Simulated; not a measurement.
Excited configurations of Po: one electron is placed in a higher orbital outside [Hg] 6p3. The ground configuration is [Hg] 6p4. All-electron calculation, Dirac Kohn-Sham, LDA (Slater exchange, Perdew-Wang correlation), spin-unpolarised, spherical densities, finite nucleus; open shells fill j = l - 1/2 first; Fermi nuclear charge, rms radius 5.5628 fm. Program: a radial shooting solver on a logarithmic mesh with Libxc functionals. Excitation = E - E(ground); binding = E(ion) - E, where the ion is the core of charge +1; n* = 1/sqrt(2 binding) in atomic units, and the quantum defect is n - n*.

outer orbital  excitation (eV)  binding (eV)     n*  quantum defect  eigenvalue (eV)  <r> (bohr)
5f5/2                    7.496         0.917  3.851           1.149           -0.437       17.26
6d3/2                    6.440         1.973  2.626           3.374           -0.694       7.723
6f5/2                    7.776         0.637  4.620           1.380           -0.369       29.07
7s1/2                    4.824         3.589  1.947           5.053           -2.021       6.184
7p1/2                    6.040         2.373  2.394           4.606           -1.265       8.233
7d3/2                    7.223         1.191  3.381           3.619           -0.647       15.72
7f5/2                    7.950         0.463  5.422           1.578           -0.290       43.48

The Delta-SCF ionisation energy is 8.413 eV (NIST Atomic Spectra Database: 8.418 eV, measured). Self-interaction in the functional shifts the binding energies and quantum defects, so they are the method's values and not measured ones. Spin polarisation and multiplet splitting are left out, so open shells lie too high by an amount that depends on their filling.

Beside tabulated values, note that spin-unpolarised runs miss the spin-polarisation part of the exchange energy of open shells.

Run times: 9 timed runs behind this took 0.22 to 0.29 s of wall time each (median 0.25 s), on one thread (processor not recorded).
